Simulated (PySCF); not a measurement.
Several molecules and their computed UV-vis stick spectra, shuffled. Method: TDDFT wB97X-D/def2-SVPD, vertical, gas phase, core orbitals frozen in the response (PySCF 2.14.0, density-fitted response routines). Geometries: GFN2-xTB; one conformer of each isolated species. Triplets are in the Tamm–Dancoff approximation. Ions are computed without counter-ions or solvent.

A. `C#[O+]`
B. `C=C(O[SiH3])O[SiH](F)F`
C. `C1C(=O)CC([SiH2]F)=C1`

Lowest singlet levels (six at most, fewer where fewer were computed) with oscillator strengths:

1. 198 nm (f 0.010); 177 nm (f 0.316); 168 nm (f 0.009); 167 nm (f 0.053); 160 nm (f 0.003); 155 nm (f 0.002); T1 4.63 eV
2. 288 nm (f 0.000); 202 nm (f 0.006); 201 nm (f 0.003); 181 nm (f 0.309); 179 nm (f 0.007); 168 nm (f 0.058); T1 3.82 eV
3. 126 nm (f 0.000); 121 nm (f 0.000 summed over 2 states); 104 nm (f 0.005 summed over 2 states); 84 nm (f 0.001 summed over 2 states); 82 nm (f 0.366); T1 8.14 eV

Problem. Which spectrum belongs to which structure?

Solution. 1 = B, 2 = C, 3 = A.
- A: S1 at 9.84 eV, HOMO-1/HOMO→LUMO/LUMO+1 (≥90%); Löwdin shares by element: HOMO (one of a set within 0.03 eV) oxygen 66%, carbon 32%; LUMO (one of a set within 0.03 eV) carbon 55%, oxygen 37%, hydrogen 8%; HOMO -25.09 and LUMO -8.03 eV; point group C∞v, 5 of its 8 listed states under f = 0.0005.
- B: S1 at 6.26 eV, HOMO→LUMO (89%); Löwdin shares by element: HOMO carbon 65%, oxygen 24%; LUMO silicon 39% or more, hydrogen 33% or more (atoms not listed hold the other 28%); HOMO -8.93 and LUMO 1.48 eV.
- C: S1 at 4.31 eV, HOMO→LUMO (87%), HOMO→LUMO+1 (9%); S1 has the pattern of n→π* at C=O; HOMO -9.33 and LUMO 0.91 eV; point group Cs, 1 of its 6 listed states under f = 0.0005.

A slash joins orbitals within 0.01 eV of each other, whose weights are summed (≥ marks a lower bound).

Timing: 3 timed runs behind this (TDDFT wB97X-D/def2-SVPD; inputs of 3 to 15 atoms) needed 1.8 s to 1.9 min of wall time each, on one thread of Arm Neoverse N1 or Arm Neoverse V1 (where recorded). Some hosts were shared with other jobs, which can slow a run.
